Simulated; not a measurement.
Values are calculated unless marked as measured or tabulated.
Species: Ac12+. Configuration: [Xe] 4f14 5d9. Level of theory: scalar-relativistic Kohn-Sham, LDA (Slater exchange, VWN5 correlation), spin-polarised, spherical densities, finite nucleus; open shells are filled with parallel spins first (spin-orbit coupling, left out, can overturn this in heavy ions); Fermi nuclear charge, rms radius 5.6697 fm (a radial shooting solver on a logarithmic mesh with Libxc functionals).

Normalised radial functions P(r) = r R(r), r in bohr:

```
   r/bohr * 5s down, o 5d down (the largest magnitude, 1.39, reaches the edge; | marks zero, & curves that meet)
 0.001463                             o  *
 0.001921                             o   *
 0.002501                             o   *
 0.003283                             o    *
 0.004309                             o    *
 0.005656                             o    *
 0.007423                             o    *
 0.009744                             o   *
  0.01279                             o *
  0.01679                             *o
  0.02204                         *   |o
  0.02892                      *      | o
  0.03796                     *       |   o
  0.04943                       *     |     o
  0.06489                            *|       o
  0.08517                             |      * o
   0.1118                             |       o   *
   0.1467                             |  o   *
   0.1926                       *o    |
   0.2528             *   o           |
   0.3318                 o*          |
   0.4356                           o |       *
   0.5717                             |            o           *
   0.7444                             |                      o   *
   0.9771                             |                *    o
    1.283                             |     *       o
    1.684                             |*    o
     2.21                             *o
      2.9                             &
```

5s down: eigenvalue -436.08 eV, 4 radial nodes at r = 0.0163, 0.0669, 0.173, 0.394 bohr, <r> = 0.707 bohr, 90 % of the charge inside 0.997 bohr. 5d down: eigenvalue -248.26 eV, 2 radial nodes at r = 0.163, 0.450 bohr, <r> = 0.914 bohr, 90 % of the charge inside 1.32 bohr.

Cost: the run behind this took 0.23 s on one thread (processor not recorded).
